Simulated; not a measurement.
Problem. Am4+, configuration [Rn] 5f5 (the NIST ground configuration). Method: Dirac Kohn-Sham, PBE, spin-unpolarised, spherical densities, point nucleus; open shells are shared between the two j in proportion to 2j + 1; computed with a radial shooting solver on a logarithmic mesh with Libxc functionals.

Spin-orbit splittings of the eigenvalues, e(l+1/2) - e(l-1/2), with zeta = 2 splitting/(2l+1) and mean radii in bohr:

shell  occ.  splitting (eV)  zeta (eV)  <r> j=l-1/2  <r> j=l+1/2
2p        6            4499       2999      0.04332      0.05398
3p        6            1046      697.0       0.1314       0.1505
3d       10           208.0      83.19       0.1295       0.1351
4p        6           277.0      184.7       0.3014       0.3387
4d       10           50.35      20.14       0.3341       0.3451
4f       14           13.49      3.853       0.3313       0.3366
5p        6           68.31      45.54       0.6487       0.7276
5d       10           10.24      4.096       0.8050       0.8321
5f        5               ?          ?        1.175        1.200
6p        6           12.25      8.164        1.486        1.690

Estimate the 5f splitting.

Solution. 1.382 eV (zeta = 0.3948 eV).

Run time: the run behind this needed 0.2 s (wall time) on one thread (processor not recorded).
